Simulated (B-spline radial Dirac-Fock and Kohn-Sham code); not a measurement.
## Widths and yields of inner-shell holes in Es⁴⁺

System: Es⁴⁺, [Rn] 5f9.

Calculated with an atomic code on a B-spline grid, using independent-particle rates on relativistic LDA orbitals of the hole state (multipoles up to L = 3, Coulomb Auger matrix elements, transition energies from Dirac-Fock).

Partial widths are in eV. Coster-Kronig decay leaves a hole in the same principal shell; its rates are the weakest part of the model, often 1.5 to 2.5 times too large and more for N holes. Holes without an open Auger channel, or with an unreliable SCF state, are not listed.

| hole | radiative | Auger | Coster-Kronig | total | fluorescence yield | lifetime (fs) |
| --- | --- | --- | --- | --- | --- | --- |
| 1s | 122 | 2.36 | 0 | 124 | 0.981 | 0.00531 |
| 2s | 3.60 | 2.35 | 11.4 | 17.3 | 0.208 | 0.0380 |
| 2p1/2 | 6.11 | 3.16 | 2.70 | 12.0 | 0.511 | 0.0550 |
| 2p3/2 | 5.04 | 4.99 | 0 | 10.0 | 0.502 | 0.0656 |
| 3s | 0.184 | 1.83 | 18.0 | 20.0 | 0.00920 | 0.0329 |
| 3p1/2 | 0.193 | 1.93 | 13.7 | 15.8 | 0.0122 | 0.0416 |
| 3p3/2 | 0.218 | 2.87 | 8.71 | 11.8 | 0.0185 | 0.0558 |
| 3d3/2 | 0.297 | 3.95 | 0.422 | 4.67 | 0.0636 | 0.141 |
| 3d5/2 | 0.272 | 4.26 | 0 | 4.54 | 0.0599 | 0.145 |
| 4s | 0.0124 | 0.582 | 11.7 | 12.3 | 0.00101 | 0.0536 |
| 4p1/2 | 0.0148 | 0.627 | 10.8 | 11.4 | 0.00129 | 0.0576 |
| 4p3/2 | 0.0101 | 0.726 | 8.57 | 9.31 | 0.00108 | 0.0707 |
| 4d3/2 | 0.00690 | 0.858 | 5.22 | 6.08 | 0.00113 | 0.108 |
| 4d5/2 | 0.00532 | 0.982 | 4.81 | 5.80 | 0.000917 | 0.113 |
| 4f5/2 | 0.000243 | 0.640 | 0 | 0.641 | 0.000379 | 1.03 |
| 4f7/2 | 0.000215 | 0.756 | 0 | 0.756 | 0.000285 | 0.870 |
